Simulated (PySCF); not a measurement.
Members of one series of related molecules.

All values: PBE0/pcSseg-1 (PySCF) at PBE0-D3(BJ)/def2-SVP geometries, gas phase, one conformer each.

Question: Rank by the highest Hirshfeld charge on any atom, lowest value first.
A. `O=C[SiH]1NCCN1`
B. `ClB(Cl)[SiH]1NCCN1`
C. `C[Si](C)(C)O[SiH]1NCCN1`

Answer: B (+0.333 e), A (+0.412 e), C (+0.454 e).

Question: Rank by the highest IAO charge on any atom, highest value first.
A. `C1CCC([SiH]2NCCN2)C1`
B. `N1[SiH](O[Si](C)(C)C)NCC1`
C. `CN(C)[SiH]1NCCN1`
D. `O=C[SiH]1NCCN1`
E. `ClB(Cl)[SiH]1NCCN1`

Answer: B (+1.298 e), C (+1.167 e), A (+1.122 e), D (+1.087 e), E (+1.003 e).

All values together:

```tsv
SMILES	formula	μ (D)	HOMO (eV)	LUMO (eV)	lowest IAO charge (e)	highest IAO charge (e)	lowest Hirshfeld charge (e)	highest Hirshfeld charge (e)
ClB(Cl)[SiH]1NCCN1	C2H7BCl2N2Si	1.74	-6.66	-2.09	-0.682 (N)	+1.003 (Si)	-0.252 (N)	+0.333 (Si)
C[Si](C)(C)O[SiH]1NCCN1	C5H16N2OSi2	1.55	-6.43	1.06	-0.872 (O)	+1.298 (Si)	-0.320 (O)	+0.454 (Si)
CN(C)[SiH]1NCCN1	C4H13N3Si	0.75	-5.93	1.33	-0.698 (N)	+1.167 (Si)	-0.260 (N)	+0.417 (Si)
C1CCC([SiH]2NCCN2)C1	C7H16N2Si	0.75	-6.33	1.19	-0.687 (N)	+1.122 (Si)	-0.255 (N)	+0.405 (Si)
O=C[SiH]1NCCN1	C3H8N2OSi	3.54	-6.34	-1.39	-0.690 (N)	+1.087 (Si)	-0.252 (N)	+0.412 (Si)
```

Conformers: `[Cl:1][B:2]([Cl:3])[SiH:4]1[NH:5][CH2:6][CH2:7][NH:8]1` with Cl1–B2–Si4–N5 -120°, B2–Si4–N5–C6 -98°, Si4–N5–C6–C7 -35°, N5–C6–C7–N8 40°, C6–C7–N8–Si4 -29°; `[CH3:1][Si:2]([CH3:3])([CH3:4])[O:5][SiH:6]1[NH:7][CH2:8][CH2:9][NH:10]1` with Si2–O5–Si6–N7 75°, O5–Si6–N7–C8 -106°, Si6–N7–C8–C9 -29°, N7–C8–C9–N10 37°, C8–C9–N10–Si6 -30°; `[CH3:1][N:2]([CH3:3])[SiH:4]1[NH:5][CH2:6][CH2:7][NH:8]1` with C1–N2–Si4–N5 109°, N2–Si4–N5–C6 105°, Si4–N5–C6–C7 30°, N5–C6–C7–N8 -38°, C6–C7–N8–Si4 31°; `[CH2:1]1[CH2:2][CH2:3][CH:4]([SiH:5]2[NH:6][CH2:7][CH2:8][NH:9]2)[CH2:10]1` with C3–C4–Si5–N6 172°, C10–C1–C2–C3 -1°, C1–C2–C3–C4 -24°, C2–C3–C4–Si5 163°, C4–Si5–N6–C7 -134°; `[O:1]=[CH:2][SiH:3]1[NH:4][CH2:5][CH2:6][NH:7]1` with O1–C2–Si3–N4 110°, C2–Si3–N4–C5 102°, Si3–N4–C5–C6 31°, N4–C5–C6–N7 -38°, C5–C6–N7–Si3 30°.

Cost: 5 timed runs behind this (PBE0/pcSseg-1 NMR shielding; inputs of 15 to 26 atoms) needed 33 s to 2 min of wall time each (median 99 s), on one thread of various Arm Neoverse and Intel Xeon processors. The hosts were shared, so the times are rough.
